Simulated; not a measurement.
Results of a calculation; reference values are marked as such.
All-electron atom: Cu4+ in [Ar] 3d7. Code: a radial shooting solver on a logarithmic mesh with Libxc functionals. Model: Dirac Kohn-Sham, LDA (Slater exchange, Perdew-Zunger correlation), spin-unpolarised, spherical densities, finite nucleus; open shells are shared between the two j in proportion to 2j + 1; Fermi nuclear charge, rms radius 3.8823 fm.

Normalised radial functions P(r) = r R(r) (large component), r in bohr:

| r | 2p1/2 |
|---|---|
| 0.005016 | 0.0221 |
| 0.007132 | 0.0407 |
| 0.01022 | 0.0759 |
| 0.01454 | 0.1387 |
| 0.02067 | 0.2494 |
| 0.02963 | 0.4408 |
| 0.04212 | 0.7346 |
| 0.0599 | 1.1460 |
| 0.08585 | 1.6395 |
| 0.1221 | 2.0407 |
| 0.1736 | 2.1263 |
| 0.2488 | 1.7268 |
| 0.3538 | 1.0109 |
| 0.503 | 0.3792 |
| 0.721 | 0.0745 |
| 1.025 | 0.0066 |
| 1.458 | 0.0002 |
| 2.089 | 0.0000 |
| 2.971 | 0.0000 |

2p1/2: eigenvalue -1002.1 eV, 0 radial nodes, <r> = 0.204 bohr, 90 % of the charge inside 0.335 bohr.

Run time: the run behind this took 0.06 s on one thread (processor not recorded).
